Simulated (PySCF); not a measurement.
**Np⁷⁷⁺ (neptunium, charge +77) across methods**

[Ne] 3s2 3p4, high-spin 3P determinant. Computed with PySCF 2.14 in an even-tempered Gaussian basis (16 s from 26 bohr⁻², ratio 2.5; 13 p from 34 bohr⁻², ratio 2.5; 4 d from 130 bohr⁻², ratio 2.7; 4 f from 200 bohr⁻², ratio 2.7), with the spin-free X2C one-electron Hamiltonian (Gaussian nucleus).

```
 method   E (hartree)  mean ε 3s β (eV)  mean ε 3p α (eV)  mean ε 3p β (eV)  Σ⟨r²⟩ (bohr²)   ⟨S²⟩
   TPSS     -21092.24          -11579.8          -10563.9          -10536.0         0.1577  2.000
    LDA     -21075.36          -11572.2          -10558.1          -10529.2         0.1578  2.000
    UHF  -21088.06399          -11659.1          -10644.4          -10609.7         0.1578  2.000
r2SCANh     -21091.11          -11589.6          -10577.5          -10545.9         0.1578  2.000
 r2SCAN     -21091.36          -11581.7          -10569.9          -10538.6         0.1578  2.000
    PBE     -21092.25          -11577.5          -10561.9          -10533.6         0.1577  2.000
   PBE0     -21091.38          -11598.5          -10583.0          -10553.1         0.1577  2.000
```

Spin-orbit coupling is strong in this species (close to jj coupling), so the high-spin LS determinant is a model state, not a physical level.
